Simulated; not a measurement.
Gas-phase electronic energies from the program, PBE0-D4/def2-TZVP geometries. CBS: MP2 limit from def2 TZ/QZ plus the TZ coupled-cluster correction, frozen cores. Functionals use def2-TZVPP. Each species was taken in one conformer, which may not be the lowest.

Consider the formal exchange of groups at the Si–C bond: `FCC(=S)[SiH2]S` + `CN(C)C` → `CN(C)[SiH2]S` + `CC(=S)CF`.

```tsv
level	ΔE (kcal/mol)
r2SCAN	-23.3
HF/CBS(def2)	-28.6
```

Q: What does CCSD(T)/CBS give? (An estimate is asked.)

A: The calculation gave: -23.2 kcal/mol. The listed levels differ from it by -0.1, -5.4 kcal/mol.

Largest T1 diagnostic among the species: 0.015.

From PBE to PBE0 (25 % exact exchange), in def2-TZVPP and without D4, ΔE moves by −1.5 kcal/mol. In def2-TZVPP, CCSD(T) changes the Hartree–Fock value by +5.2 kcal/mol (the triples alone add +1.0 kcal/mol) and MP2 changes it by +4.8 kcal/mol.

CCSD(T)/CBS has its own doubt, a few kJ/mol and more with outer-core shells, so smaller differences from it don't rank the levels.

Wall-clock times of runs on species here (10 to 14 atoms): PBE0-D4/def2-TZVPP single point (4 runs), 2.2 to 4 s each; CCSD(T)/def2-TZVPP single point (4 runs), 94 s to 14 min each. They ran on 4 threads of Arm Neoverse V2 or Intel Xeon Platinum 8488C. The hosts were shared, and the program was a development build.
